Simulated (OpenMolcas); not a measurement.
Th3+ among 7 point charges of -1 e arranged as a pentagonal bipyramid (D5h), 2.7 Å from the ion, with the axial distance 2.646 Å. The active orbitals were held to one l.

```json
{
  "Program": "OpenMolcas",
  "Method": "CASSCF",
  "Basis": "ANO-RCC-VDZP [8s7p5d3f1g]",
  "Scalar Hamiltonian": "DKH2, point nucleus",
  "Active space": "1 electron in 7 orbitals (5f)",
  "State averaging": "2S+1 = 2 odd, 7 roots",
  "Spin-orbit coupling": "state interaction with AMFI integrals over the reference wave functions"
}
```

**Question.** What is the spin-free ground state?

**Answer.** A state of multiplicity 2, 2-fold in its orbital part, 100 % from free-ion F terms; it has the highest spin that f1 allows.

**Question.** Where is the first state of the same spin?

**Answer.** A 2-fold state lies at 3510 cm-1 above the ground state.

**Question.** What are the lowest two levels with spin-orbit coupling?

**Answer.** A 2-fold level with g = 0.00, 0.00, 2.03, then a 2-fold level 673.6 cm-1 above it. Their leading multiplicities are 2 (100 %) and 2 (100 %).

**Question.** What is χT at 300 K, and how does it compare with the textbook value?

**Answer.** Hund's rules give f1 the level 2F5/2 with g = 0.857, so an isolated free-ion multiplet has χT = g² J(J+1) / 8 = 0.804 cm3 K/mol. The computed 0.327 at 300 K differs by -59 %, through the field's splitting, the mixing of terms and any other multiplet in reach.

Point charges carry no covalency, so the field is a model and not that of real ligands. An unlabelled pair can be two single states that coincide in this model. No measured value stands beside these numbers.

Timing: the OpenMolcas run behind this took 3 s on one thread of Arm Neoverse V2. Command: `OMP_NUM_THREADS=1 MOLCAS_MEM=2252 MOLCAS_PROJECT=a pymolcas a.inp > a.log`. The host was shared, so the time is rough.
